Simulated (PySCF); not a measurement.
Stepwise substitution at one centre (Si Br-C2H5). All species are isolated molecules in the gas phase. One relaxed conformer stands for each flexible species; it need not be the lowest. Strings in code marks are SMILES.

The numbers are results of PySCF 2.14.0 with PBE-D3(BJ)/def2-TZVP // B3LYP-D3(BJ)/def2-SVP, not measurements. All candidates: neutral, multiplicity 1. Excitations are Tamm–Dancoff values on a coarser integration grid. The basis has no diffuse functions, so Rydberg states are missing or too high.

* **T1 excitation (TDA)**: 6.46 eV
* **HOMO–LUMO gap**: 6.52 eV
* **S1 excitation (TDA)**: 6.55 eV

Task: Say which member has these values.
(A) `CC[Si](Br)(Br)CC` (C–C–Si–Br torsion 64°, Br–Si–C–C torsion -178°)
(B) `CC[Si](CC)(CC)CC`
(C) `CC[Si](Br)(Br)Br` (C–C–Si–Br torsion 60°)
(D) `CC[Si](Br)(CC)CC`

Result: B, `CC[Si](CC)(CC)CC`. The others give `CC[Si](Br)(Br)CC` (C–C–Si–Br torsion 64°, Br–Si–C–C torsion -178°): 5.66 eV, 5.81 eV, 5.96 eV; `CC[Si](Br)(Br)Br` (C–C–Si–Br torsion 60°): 5.06 eV, 5.21 eV, 5.36 eV; `CC[Si](Br)(CC)CC`: 6.10 eV, 6.28 eV, 6.36 eV
